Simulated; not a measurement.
**Molecular dynamics of BCl$_{3}$H$_{4}$Si**

input.yaml

```yaml
crystal:
  periodic: [false, false, false]
  atoms:
    - { symbol: B, position_ang: [-0.095295, -0.338257, 0.134617] }
    - { symbol: Cl, position_ang: [0.346376, 0.764522, 2.036482] }
    - { symbol: Cl, position_ang: [1.193306, 0.085389, -1.012832] }
    - { symbol: Cl, position_ang: [-1.796935, -0.014438, -0.260538] }
    - { symbol: Si, position_ang: [0.131602, -2.442548, 0.757312] }
    - { symbol: H, position_ang: [-0.180151, -3.011345, -0.557541] }
    - { symbol: H, position_ang: [1.502015, -2.749193, 1.182203] }
    - { symbol: H, position_ang: [-0.85296, -2.827791, 1.774575] }
    - { symbol: H, position_ang: [0.24624, -0.674638, 1.447422] }
basis:
  gaussian: { orbitals: def2-mTZVP }
hamiltonian:
  xc: hf
md:
  timestep: 0.5
  n_steps: 200
  ensemble: nve
  temperature: 300.0
  initial_velocities: maxwell_boltzmann
  seed: 10405
```

Launched with:

```bash
$ dft run input.yaml --threads 4 --pin off --max-ram 5120MiB --backend cpu --events-out ev --progress --plain --runs-dir out
```

It starts at the highest image of a converged band. Of that band: Neighbouring images differ by up to 2.5 eV, so the band resolves the path poorly. A vibrational analysis at the climbing image gives one clearly imaginary mode, 1429i cm⁻¹: a first-order saddle point.

Output, in part (one step line in 3, the closing report, with atoms numbered from 0):

```
md step     0: t =     0.00 fs  T =   300.0 K  F+E_penalty+E_count = -46108.54080423 eV  E_kin = 0.271446 eV  conserved = -46108.26935823 eV  (36 SCF iters)
md step     3: t =     1.50 fs  T =   286.6 K  F+E_penalty+E_count = -46108.52862841 eV  E_kin = 0.259335 eV  conserved = -46108.26929307 eV  (36 SCF iters)
md step     6: t =     3.00 fs  T =   261.2 K  F+E_penalty+E_count = -46108.50532951 eV  E_kin = 0.236301 eV  conserved = -46108.26902803 eV  (36 SCF iters)
md step     9: t =     4.50 fs  T =   265.2 K  F+E_penalty+E_count = -46108.50868503 eV  E_kin = 0.239945 eV  conserved = -46108.26874017 eV  (36 SCF iters)
md step    12: t =     6.00 fs  T =   343.2 K  F+E_penalty+E_count = -46108.57923531 eV  E_kin = 0.310579 eV  conserved = -46108.26865651 eV  (36 SCF iters)
md step    15: t =     7.50 fs  T =   509.7 K  F+E_penalty+E_count = -46108.73030838 eV  E_kin = 0.461143 eV  conserved = -46108.26916550 eV  (35 SCF iters)
md step    18: t =     9.00 fs  T =   697.1 K  F+E_penalty+E_count = -46108.90154666 eV  E_kin = 0.630744 eV  conserved = -46108.27080267 eV  (35 SCF iters)
md step    21: t =    10.50 fs  T =   734.4 K  F+E_penalty+E_count = -46108.93568289 eV  E_kin = 0.664487 eV  conserved = -46108.27119607 eV  (35 SCF iters)
md step    24: t =    12.00 fs  T =   704.4 K  F+E_penalty+E_count = -46108.90458064 eV  E_kin = 0.637337 eV  conserved = -46108.26724406 eV  (36 SCF iters)
md step    27: t =    13.50 fs  T =  1047.4 K  F+E_penalty+E_count = -46109.21869040 eV  E_kin = 0.947753 eV  conserved = -46108.27093785 eV  (35 SCF iters)
md step    30: t =    15.00 fs  T =  1344.3 K  F+E_penalty+E_count = -46109.48959233 eV  E_kin = 1.216330 eV  conserved = -46108.27326217 eV  (35 SCF iters)
md step    33: t =    16.50 fs  T =  1345.3 K  F+E_penalty+E_count = -46109.48477344 eV  E_kin = 1.217293 eV  conserved = -46108.26748031 eV  (35 SCF iters)
md step    36: t =    18.00 fs  T =  1667.8 K  F+E_penalty+E_count = -46109.77928961 eV  E_kin = 1.509076 eV  conserved = -46108.27021406 eV  (33 SCF iters)
md step    39: t =    19.50 fs  T =  2050.4 K  F+E_penalty+E_count = -46110.12778251 eV  E_kin = 1.855278 eV  conserved = -46108.27250443 eV  (32 SCF iters)
md step    42: t =    21.00 fs  T =  2111.6 K  F+E_penalty+E_count = -46110.18119996 eV  E_kin = 1.910616 eV  conserved = -46108.27058352 eV  (36 SCF iters)
md step    45: t =    22.50 fs  T =  2047.5 K  F+E_penalty+E_count = -46110.12170675 eV  E_kin = 1.852645 eV  conserved = -46108.26906181 eV  (32 SCF iters)
md step    48: t =    24.00 fs  T =  2051.7 K  F+E_penalty+E_count = -46110.12671401 eV  E_kin = 1.856460 eV  conserved = -46108.27025396 eV  (32 SCF iters)
md step    51: t =    25.50 fs  T =  1997.0 K  F+E_penalty+E_count = -46110.07761809 eV  E_kin = 1.806900 eV  conserved = -46108.27071857 eV  (32 SCF iters)
md step    54: t =    27.00 fs  T =  1816.9 K  F+E_penalty+E_count = -46109.91362440 eV  E_kin = 1.643979 eV  conserved = -46108.26964543 eV  (32 SCF iters)
md step    57: t =    28.50 fs  T =  1656.1 K  F+E_penalty+E_count = -46109.76719129 eV  E_kin = 1.498506 eV  conserved = -46108.26868513 eV  (32 SCF iters)
md step    60: t =    30.00 fs  T =  1655.0 K  F+E_penalty+E_count = -46109.76636482 eV  E_kin = 1.497445 eV  conserved = -46108.26891948 eV  (33 SCF iters)
md step    63: t =    31.50 fs  T =  1781.5 K  F+E_penalty+E_count = -46109.88223386 eV  E_kin = 1.611945 eV  conserved = -46108.27028867 eV  (33 SCF iters)
md step    66: t =    33.00 fs  T =  1869.3 K  F+E_penalty+E_count = -46109.96174845 eV  E_kin = 1.691374 eV  conserved = -46108.27037443 eV  (34 SCF iters)
md step    69: t =    34.50 fs  T =  1939.4 K  F+E_penalty+E_count = -46110.02355273 eV  E_kin = 1.754847 eV  conserved = -46108.26870566 eV  (35 SCF iters)
md step    72: t =    36.00 fs  T =  2173.6 K  F+E_penalty+E_count = -46110.23702562 eV  E_kin = 1.966734 eV  conserved = -46108.27029118 eV  (34 SCF iters)
md step    75: t =    37.50 fs  T =  2384.3 K  F+E_penalty+E_count = -46110.42874397 eV  E_kin = 2.157381 eV  conserved = -46108.27136345 eV  (33 SCF iters)
md step    78: t =    39.00 fs  T =  2404.7 K  F+E_penalty+E_count = -46110.44600778 eV  E_kin = 2.175858 eV  conserved = -46108.27014989 eV  (34 SCF iters)
md step    81: t =    40.50 fs  T =  2368.3 K  F+E_penalty+E_count = -46110.41216510 eV  E_kin = 2.142866 eV  conserved = -46108.26929918 eV  (33 SCF iters)
md step    84: t =    42.00 fs  T =  2396.0 K  F+E_penalty+E_count = -46110.43749155 eV  E_kin = 2.167961 eV  conserved = -46108.26953008 eV  (33 SCF iters)
md step    87: t =    43.50 fs  T =  2456.4 K  F+E_penalty+E_count = -46110.49296566 eV  E_kin = 2.222565 eV  conserved = -46108.27040062 eV  (36 SCF iters)
md step    90: t =    45.00 fs  T =  2431.1 K  F+E_penalty+E_count = -46110.47032336 eV  E_kin = 2.199702 eV  conserved = -46108.27062124 eV  (34 SCF iters)
md step    93: t =    46.50 fs  T =  2311.3 K  F+E_penalty+E_count = -46110.36043724 eV  E_kin = 2.091277 eV  conserved = -46108.26916012 eV  (33 SCF iters)
md step    96: t =    48.00 fs  T =  2280.7 K  F+E_penalty+E_count = -46110.33273324 eV  E_kin = 2.063627 eV  conserved = -46108.26910660 eV  (33 SCF iters)
md step    99: t =    49.50 fs  T =  2348.6 K  F+E_penalty+E_count = -46110.39543209 eV  E_kin = 2.125028 eV  conserved = -46108.27040452 eV  (33 SCF iters)
md step   102: t =    51.00 fs  T =  2356.1 K  F+E_penalty+E_count = -46110.40182772 eV  E_kin = 2.131879 eV  conserved = -46108.26994911 eV  (34 SCF iters)
md step   105: t =    52.50 fs  T =  2342.8 K  F+E_penalty+E_count = -46110.38875361 eV  E_kin = 2.119791 eV  conserved = -46108.26896295 eV  (33 SCF iters)
md step   108: t =    54.00 fs  T =  2441.3 K  F+E_penalty+E_count = -46110.47768606 eV  E_kin = 2.208973 eV  conserved = -46108.26871259 eV  (34 SCF iters)
md step   111: t =    55.50 fs  T =  2691.9 K  F+E_penalty+E_count = -46110.70494494 eV  E_kin = 2.435709 eV  conserved = -46108.26923617 eV  (32 SCF iters)
md step   114: t =    57.00 fs  T =  3017.9 K  F+E_penalty+E_count = -46111.00087362 eV  E_kin = 2.730634 eV  conserved = -46108.27023994 eV  (32 SCF iters)
md step   117: t =    58.50 fs  T =  3271.4 K  F+E_penalty+E_count = -46111.23127398 eV  E_kin = 2.960033 eV  conserved = -46108.27124109 eV  (31 SCF iters)
md step   120: t =    60.00 fs  T =  3321.9 K  F+E_penalty+E_count = -46111.27693252 eV  E_kin = 3.005746 eV  conserved = -46108.27118674 eV  (31 SCF iters)
md step   123: t =    61.50 fs  T =  3194.3 K  F+E_penalty+E_count = -46111.16046128 eV  E_kin = 2.890242 eV  conserved = -46108.27021956 eV  (31 SCF iters)
md step   126: t =    63.00 fs  T =  3022.8 K  F+E_penalty+E_count = -46111.00531364 eV  E_kin = 2.735125 eV  conserved = -46108.27018893 eV  (32 SCF iters)
md step   129: t =    64.50 fs  T =  2844.9 K  F+E_penalty+E_count = -46110.84400843 eV  E_kin = 2.574145 eV  conserved = -46108.26986359 eV  (34 SCF iters)
md step   132: t =    66.00 fs  T =  2715.7 K  F+E_penalty+E_count = -46110.72617764 eV  E_kin = 2.457198 eV  conserved = -46108.26897932 eV  (36 SCF iters)
md step   135: t =    67.50 fs  T =  2747.3 K  F+E_penalty+E_count = -46110.75478996 eV  E_kin = 2.485794 eV  conserved = -46108.26899623 eV  (33 SCF iters)
md step   138: t =    69.00 fs  T =  2936.8 K  F+E_penalty+E_count = -46110.92711373 eV  E_kin = 2.657293 eV  conserved = -46108.26982105 eV  (33 SCF iters)
md step   141: t =    70.50 fs  T =  3159.1 K  F+E_penalty+E_count = -46111.12902957 eV  E_kin = 2.858381 eV  conserved = -46108.27064850 eV  (32 SCF iters)
md step   144: t =    72.00 fs  T =  3273.5 K  F+E_penalty+E_count = -46111.23309055 eV  E_kin = 2.961957 eV  conserved = -46108.27113312 eV  (31 SCF iters)
md step   147: t =    73.50 fs  T =  3196.4 K  F+E_penalty+E_count = -46111.16301226 eV  E_kin = 2.892159 eV  conserved = -46108.27085300 eV  (32 SCF iters)
md step   150: t =    75.00 fs  T =  2977.9 K  F+E_penalty+E_count = -46110.96379751 eV  E_kin = 2.694477 eV  conserved = -46108.26932020 eV  (36 SCF iters)
md step   153: t =    76.50 fs  T =  2822.8 K  F+E_penalty+E_count = -46110.82300032 eV  E_kin = 2.554163 eV  conserved = -46108.26883777 eV  (36 SCF iters)
md step   156: t =    78.00 fs  T =  2787.5 K  F+E_penalty+E_count = -46110.79236288 eV  E_kin = 2.522145 eV  conserved = -46108.27021742 eV  (38 SCF iters)
md step   159: t =    79.50 fs  T =  2698.7 K  F+E_penalty+E_count = -46110.71218545 eV  E_kin = 2.441837 eV  conserved = -46108.27034825 eV  (37 SCF iters)
md step   162: t =    81.00 fs  T =  2517.9 K  F+E_penalty+E_count = -46110.54774406 eV  E_kin = 2.278261 eV  conserved = -46108.26948271 eV  (38 SCF iters)
md step   165: t =    82.50 fs  T =  2356.6 K  F+E_penalty+E_count = -46110.40124470 eV  E_kin = 2.132321 eV  conserved = -46108.26892411 eV  (39 SCF iters)
md step   168: t =    84.00 fs  T =  2299.2 K  F+E_penalty+E_count = -46110.34927969 eV  E_kin = 2.080319 eV  conserved = -46108.26896046 eV  (39 SCF iters)
md step   171: t =    85.50 fs  T =  2342.0 K  F+E_penalty+E_count = -46110.38856484 eV  E_kin = 2.119126 eV  conserved = -46108.26943840 eV  (39 SCF iters)
md step   174: t =    87.00 fs  T =  2415.0 K  F+E_penalty+E_count = -46110.45511825 eV  E_kin = 2.185154 eV  conserved = -46108.26996420 eV  (37 SCF iters)
md step   177: t =    88.50 fs  T =  2451.9 K  F+E_penalty+E_count = -46110.48818687 eV  E_kin = 2.218550 eV  conserved = -46108.26963724 eV  (38 SCF iters)
md step   180: t =    90.00 fs  T =  2511.5 K  F+E_penalty+E_count = -46110.54100143 eV  E_kin = 2.272470 eV  conserved = -46108.26853187 eV  (39 SCF iters)
md step   183: t =    91.50 fs  T =  2728.2 K  F+E_penalty+E_count = -46110.73770239 eV  E_kin = 2.468567 eV  conserved = -46108.26913508 eV  (37 SCF iters)
md step   186: t =    93.00 fs  T =  3023.7 K  F+E_penalty+E_count = -46111.00637748 eV  E_kin = 2.735869 eV  conserved = -46108.27050840 eV  (36 SCF iters)
md step   189: t =    94.50 fs  T =  3213.0 K  F+E_penalty+E_count = -46111.17776837 eV  E_kin = 2.907215 eV  conserved = -46108.27055312 eV  (35 SCF iters)
md step   192: t =    96.00 fs  T =  3272.5 K  F+E_penalty+E_count = -46111.23116588 eV  E_kin = 2.961054 eV  conserved = -46108.27011187 eV  (31 SCF iters)
md step   195: t =    97.50 fs  T =  3263.5 K  F+E_penalty+E_count = -46111.22285284 eV  E_kin = 2.952839 eV  conserved = -46108.27001427 eV  (32 SCF iters)
md step   198: t =    99.00 fs  T =  3208.0 K  F+E_penalty+E_count = -46111.17293456 eV  E_kin = 2.902652 eV  conserved = -46108.27028262 eV  (33 SCF iters)
md step   200: t =   100.00 fs  T =  3130.4 K  F+E_penalty+E_count = -46111.10301066 eV  E_kin = 2.832475 eV  conserved = -46108.27053560 eV  (35 SCF iters)
Total energy: -46111.10301066 eV, -1694.5517804137 hartree
Atom 0 at    -0.127643     0.860102     0.257716 Å, force    -0.337414    -2.075849    -3.374806 eV/Å
Atom 1 at     0.206678     1.473264     1.779085 Å, force     0.616000     0.655217     1.157826 eV/Å
Atom 2 at     1.247740     0.319245    -0.991670 Å, force    -2.159837     1.006540     2.004784 eV/Å
Atom 3 at    -1.872250     0.502375    -0.199913 Å, force     1.880522     0.419638     0.210365 eV/Å
Atom 4 at     0.326305    -4.434279     0.931153 Å, force    -0.536273    -1.015676     1.175967 eV/Å
Atom 5 at    -0.307765    -3.481325     0.003087 Å, force     0.202519     0.161371     0.169730 eV/Å
Atom 6 at     1.708676    -4.130941     1.365832 Å, force    -0.171051     0.333967    -0.238483 eV/Å
Atom 7 at     0.393878    -5.761112     0.245061 Å, force    -0.133038     0.332897     0.196647 eV/Å
Atom 8 at    -0.510236    -4.572754     2.244921 Å, force     0.638574     0.181894    -1.302031 eV/Å
Dipole moment:    -0.009108     0.196943     0.182987 e Å
```

All steps were run. The conserved energy stayed within 0.5 meV per atom of its start (net change -0.13 meV per atom), so the integration is sound. The system heated up, since it started high on the potential surface and ran downhill. A run of 0.1 ps of so small a system gives no equilibrium averages. The orbitals stay closed-shell, which can raise the energy where a bond breaks towards radicals; this wasn't checked here.

The step under study would form B1–Si5, Cl2–H9 and break B1–Cl2, Si5–H9. These pairs go: B1–Si5 2.21 → 5.36 Å, Cl2–H9 1.56 → 6.11 Å, B1–Cl2 2.24 → 1.67 Å, Si5–H9 1.90 → 1.56 Å. In the last frame they stand as before the step (other bonds may differ from the relaxed reactants and products). Also parted: B1–H9 1.40 → 5.80 Å. It ends as BCl3 + H4Si. Pairs count as bonded within 1.25 times the sum of covalent radii (0.12 Å more for H–H).

Last frame:

```xyz
9
Properties=species:S:1:pos:R:3
B -0.128 0.860 0.258
Cl 0.207 1.473 1.779
Cl 1.248 0.319 -0.992
Cl -1.872 0.502 -0.200
Si 0.326 -4.434 0.931
H -0.308 -3.481 0.003
H 1.709 -4.131 1.366
H 0.394 -5.761 0.245
H -0.510 -4.573 2.245
```

Time of the run: 3.3 min on 4 threads of Arm Neoverse V1, on a shared host, peak memory 0.28 GiB.
